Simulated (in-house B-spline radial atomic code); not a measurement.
Ionising the dubnium ion Db⁵⁺ with different functionals

Computed with a B-spline radial code for spherical atoms: scalar-relativistic (spin-free X2C) Hamiltonian, Fermi nucleus of rms radius 5.95995 fm, spin-polarised at highest spin, spherical fractional occupations for the functionals, the average over the highest-spin determinants for Hartree-Fock. The ionisation energy is the difference of two self-consistent energies, [Rn] 5f14 → [Rn] 5f13, without Breit or QED terms; ε is the level of the shell that loses the electron (its least bound occupied spin orbital). There is no spin-orbit coupling in this Hamiltonian.

Hybrids are left out here: with spherical fractional occupations of an open shell their exact exchange keeps a self-interaction that integer-occupation calculations don't have.

| method | rung | ΔSCF (eV) | -ε(5f) (eV) |
| --- | --- | --- | --- |
| Hartree-Fock | Hartree-Fock | 84.00 | 87.43 |
| LDA VWN5 | LDA | ? | ? |
| LDA PW92 | LDA | 86.68 | 76.67 |
| LDA exchange-only | LDA | 84.66 | 74.71 |
| PBE | GGA | 86.41 | 76.41 |
| PBEsol | GGA | 86.44 | 76.43 |
| BLYP | GGA | 86.11 | 76.12 |
| RPBE | GGA | 86.35 | 76.35 |
| PW91 | GGA | 86.49 | 76.49 |
| BP86 | GGA | 86.49 | 76.49 |
| AM05 | GGA | 86.47 | 76.46 |
| OLYP | GGA | ? | ? |
| TPSS | meta-GGA | 86.34 | 76.34 |
| SCAN | meta-GGA | 86.62 | 76.67 |
| r2SCAN | meta-GGA | 86.82 | 76.86 |
| M06-L | meta-GGA | 86.74 | 76.78 |
| revTPSS | meta-GGA | 86.34 | 76.34 |

(1) What does OLYP give?

(2) What does LDA VWN5 give?

(3) How do they compare with the NIST value?

Results:

(1) ΔSCF 87.02 eV, and -ε(5f) = 76.98 eV.

(2) ΔSCF 86.69 eV, and -ε(5f) = 76.68 eV.

(3) NIST lists 86 eV ± 2 (tabulated theory, ground level to ground level). Errors run from -2.00 to +1.02 eV; all lie within about twice that uncertainty, so the table can't rank the methods. Hartree-Fock also lacks correlation.

Run times: 17 timed runs behind this needed 0.39 to 0.79 s of wall time each (median 0.45 s), on one thread (processor not recorded).
